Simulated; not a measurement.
Reactions of C₃H₇AlO (`O[C]1([AlH2])CC1`).

Calculated with an electronic-structure code (gas phase, PBE0-D4/def2-TZVP geometries, no zero-point term in ΔE). CCSD(T)/CBS adds triple-zeta CCSD(T) − MP2 to the extrapolated MP2 energy (def2 sets, frozen cores). This one scheme is used for every species, atoms too. DFT in def2-TZVPP. No spin–orbit coupling; open shells (•) take unrestricted orbitals. Spin–orbit coupling would lower the free atoms: a little for Al, C, O. One conformer a species, not always the lowest. Close contacts that the SMILES don't draw, and that count in the energies: H···Al 1.95 Å in `CB[NH][AlH2]`.

```tsv
reaction	CCSD/CBS(def2) (eV)	PBE-D4 (eV)	HF/CBS(def2) (eV)
`O[C]1([AlH2])CC1` + BH₃ → `B[C]1([AlH2])CC1` + H₂O	-1.34	-1.32	-1.12
`O[C]1([AlH2])CC1` + `CBN` → `CB[NH][AlH2]` + `OC1CC1`	-0.91	-0.86	-0.91
`O[C]1([AlH2])CC1` + H₂O → `[OH][AlH2]` + `OC1CC1`	-1.57	-1.46	-1.80
`O[C]1([AlH2])CC1` + `C=C[SiH2]S` → `C=C[SiH2][S][AlH2]` + `OC1CC1`	-1.43	-1.39	-1.48
`O[C]1([AlH2])CC1` + `NC(O)=S` → `NC(=S)[O][AlH2]` + `OC1CC1`	-1.26	-1.11	-1.45
`O[C]1([AlH2])CC1` + `CNC` → `C[N](C)[AlH2]` + `OC1CC1`	-1.12	-1.07	-1.17
`O[C]1([AlH2])CC1` + H–F → `OC1(F)CC1` + `[AlH3]`	0.48	0.40	0.09
`O[C]1([AlH2])CC1` + `C=C=N` → `C=C=[N][AlH2]` + `OC1CC1`	-1.39	-1.30	-1.63
`O[C]1([AlH2])CC1` + H₂ → `OC1CC1` + `[AlH3]`	-0.32	-0.20	-0.64
`O[C]1([AlH2])CC1` → Al• + 3 C• + 7 H• + O•	44.86	46.51	33.03
```

**Question.** Give the CCSD(T)/CBS values in the same order. (An estimate is asked.)

**Answer.** Computed: -1.37, -0.91, -1.53, -1.43, -1.23, -1.11, 0.52, -1.36, -0.25, 45.54 eV.

Largest T1 diagnostic: 0.018, for Al•.

Wall times of runs on species here (2 to 13 atoms): PBE0-D4/def2-TZVPP single point (20 runs), 0.05 to 6 s each; PBE0-D4/def2-TZVP vibrational analysis (15 runs), 0.15 s to 5.2 min each. They ran on 2 to 4 threads of various Arm Neoverse and Intel Xeon processors (where recorded). Some hosts were shared with other jobs. The program was a development build.
